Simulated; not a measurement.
## One step, several reactants

1,2-elimination: in every member these bonds form or tighten: H–H; these break or loosen: H–O, H–Si. Only the spectator groups change.

Gas-phase electronic energies, without zero-point energy, by CCSD(T) at an estimated basis limit (MP2 extrapolated from triple and quadruple zeta, plus CCSD(T) − MP2 in triple zeta); the program, def2-TZVPP and QZVPP, frozen cores, on PBE0-D4/def2-TZVP structures. Extrapolation: Hartree–Fock as exp(−7.88 √X), correlation as X^−2.97. All energies, in kJ/mol, count from the reactant; the end structure is reached by relaxing down from the saddle. Brackets give SMILES, or, where every atom is bracketed, only which atoms are joined. Steps whose reference was doubtful or whose search ended elsewhere are left out.

| reactants | products | saddle | end structure | saddle by PBE0-D4/TZ |
| --- | --- | --- | --- | --- |
| SiH₂OF₂ ([OH][SiH]([F])[F]) | SiOF₂ ([O][Si]([F])[F]) + H₂ | 293.7 | 243.7 | 282.9 |
| SiH₄O₃ ([OH][SiH]([OH])[OH]) | SiH₂O₃ ([O][Si]([OH])[OH]) + H₂ | 257.4 | 194.0 | 246.2 |
| SiN₂H₆O ([NH2][SiH]([NH2])[OH]) | SiN₂H₄O ([NH2][Si]([NH2])[O]) + H₂ | 236.9 | 154.6 | 224.9 |
| C₂H₈OSi (C[SiH](C)O) | C₂H₆OSi (C[Si](C)=O) + H₂ | ? | 186.7 | 258.0 |

(1) What is the height of the saddle for C₂H₈OSi (C[SiH](C)O)? (Judge from chemistry; the value comes from the calculation.)

(2) How do the PBE0-D4 saddles lie against the coupled-cluster estimate?

No T1 diagnostic of these runs exceeds 0.016.

For scale, one of the runs: CCSD(T)/def2-TZVPP, 247 basis functions, launched by `dft run in.yaml --threads 4 --pin off --events-out ev --progress --plain --max-ram 9574MiB`. Time: 2.8 min of wall clock on 4 CPU threads of an Arm Neoverse N1; the host was shared. Peak host memory: 5.1 GiB.

Results:

(1) The calculation gives: 269.5 kJ/mol relative to the reactant, between the members at 257.4 and 293.7.

(2) All lower, by 10.8 to 12.0 kJ/mol.
